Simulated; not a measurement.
The structure below was handed to an optimiser as a first guess. [Ge3]+, start arrangement: zigzag chain.

```xyz
3

Ge    -0.4186     0.0000    -2.1850
Ge     0.8371     0.0000     0.0000
Ge    -0.4186     0.0000     2.1850
```
Charge +1, spin multiplicity 2.

**Question.** Where does a relaxation with PBE0-D3(BJ)/def2-TZVP, unrestricted take it?

**Answer.** After 6 energy evaluations the energy has fallen by 8.69 kcal/mol and the network of the start is kept, and the end is a bent chain Ge–Ge–Ge. The end point (C2v): minimum.

Final geometry:
Bonds (Å): Ge1–Ge2 2.397, Ge2–Ge3 2.397; angles (°): Ge1–Ge2–Ge3 90.4.

Another start of this set ends 3.30 kcal/mol lower at this level (planar, 3 bonds (3 Ge with 2 neighbours); C2v), but that solution is strongly spin-contaminated (<S²> = 1.32, against 0.75 for a pure doublet), so the energy difference is uncertain. At the end point of the bent chain <S²> = 0.75. The multiplicity was held at 2; other spin states were not compared, and one may lie lower. Bonds are judged by distance (1.2 times the sum of covalent radii, 1.32 for bridging hydrogen, 1.5 where pieces are held stiffly; atoms across a flat four-ring of two O, N, S or halogen bridges, and doubly bridged s-block atoms, are not joined).
